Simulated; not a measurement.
Reactions of C2H7BClN (`CB(Cl)CN`).

Isolated molecules relaxed with PBE0-D4/def2-TZVP; ΔE leaves out vibrations. CCSD(T)/CBS adds triple-zeta CCSD(T) − MP2 to the extrapolated MP2 energy (def2 sets, frozen cores). This one scheme is used for every species, atoms too. No spin–orbit coupling; open shells (•) take unrestricted orbitals. Spin–orbit coupling would lower the free atoms: a little for B, C, Cl. def2 core potentials past Kr. For Se, Sn outer-core shells are correlated without core-valence functions, so the limit isn't a true one: a few kJ/mol of doubt a bond, and 10 to 20 or more in all where bonds break to atoms. Scalar relativity is left out up to krypton. Each species was taken in one conformer, which may not be the lowest.

(1) Order these by ΔE at CCSD(T)/CBS, lowest first. (Estimate.)
A. `CB(Cl)CN` → `CNB(C)Cl`
B. `CB(Cl)CN` + `C[O][SnH2][SeH]` → `C[O][SnH2][Se]C` + `NCBCl`
C. `CB(Cl)CN` + `C[SeH]` → `C[Se]CN` + `CBCl`
D. `CB(Cl)CN` → `NCBCl` + `[CH2]` (triplet)
E. `CB(Cl)CN` + H₂O → `NCB(O)Cl` + CH₄
F. `CB(Cl)CN` + H–F → `CB(Cl)CF` + NH₃
G. `CB(Cl)CN` → B• + 2 C• + Cl• + 7 H• + N•

Largest T1 diagnostic: 0.014, for B•.

Answers

(1) A (-134.3 kJ/mol), E (-121.9 kJ/mol), F (+16.5 kJ/mol), C (+31.0 kJ/mol), B (+61.0 kJ/mol), D (+488.7 kJ/mol), G (+4498.6 kJ/mol).

Wall-clock times of runs on species here: PBE0-D4/def2-TZVP vibrational analysis (12 runs), 0.8 s to 7.6 min each. They ran on 2 to 4 threads of various AMD EPYC, Arm Neoverse and Intel Xeon processors (where recorded). Some shared hosts; development build.
